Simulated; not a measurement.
## Energy profile

The step: C₂H₇B ([BH2][CH2][CH3]) + HF → BH₂F ([BH2][F]) + C₂H₆ (CC); bonds formed: B1–F7, C2–H6; bonds broken: B1–C2, H6–F7 (atoms numbered as in the saddle structure below).

```
12
angstrom
B -0.0031 0.5126 1.3009
C 0.1656 -0.5866 0.0090
C -0.4657 -0.2475 -1.3356
H -1.0272 1.1182 1.2077
H 0.3483 0.0541 2.3454
H 1.0040 0.5458 0.2614
F 1.2233 1.5111 0.8063
H 1.1062 -1.1438 -0.1103
H -0.4578 -1.2978 0.5659
H -1.4344 0.2340 -1.1924
H 0.1566 0.4406 -1.9131
H -0.6159 -1.1409 -1.9453
```

Electronic energies by CCSD(T) at an estimated basis limit (MP2 extrapolated from triple and quadruple zeta, plus CCSD(T) − MP2 in triple zeta), on PBE0-D4/def2-TZVP structures; C$_{2}$H$_{8}$BF, closed shell; no counterpoise correction. Program: an electronic-structure code. Basis: def2-TZVPP and def2-QZVPP. Cores are frozen in the correlated methods. Extrapolation: Hartree–Fock as exp(−7.88 √X), correlation as X^−2.97.

Give the profile in kcal/mol, counted from the separated reactants. (Judge from chemistry; the value comes from the calculation.)

Computed:
| point | kcal/mol |
| --- | --- |
| separated: C$_{2}$H$_{7}$B (linked as [BH2][CH2][CH3]; B1, C2, C3, H4, H5, H8, H9, H10, H11, H12; singlet) + HF (H6, F7; singlet) | 0.00 |
| start structure | -2.72 |
| saddle | 17.05 |
| end structure | -35.59 |
| separated: BH$_{2}$F (linked as [BH2][F]; B1, H4, H5, F7; singlet) + C$_{2}$H$_{6}$ (linked as [CH3][CH3]; C2, C3, H6, H8, H9, H10, H11, H12; singlet) | -34.13 |

The T1 diagnostic stays at or below 0.014.

For scale, one of the runs: CCSD(T)/def2-TZVPP, 236 basis functions (an equivalent command: `dft run in.yaml --threads 4`). Time: 110 s of wall clock on 4 CPU threads; the host was shared. Peak host memory: 4.6 GiB.
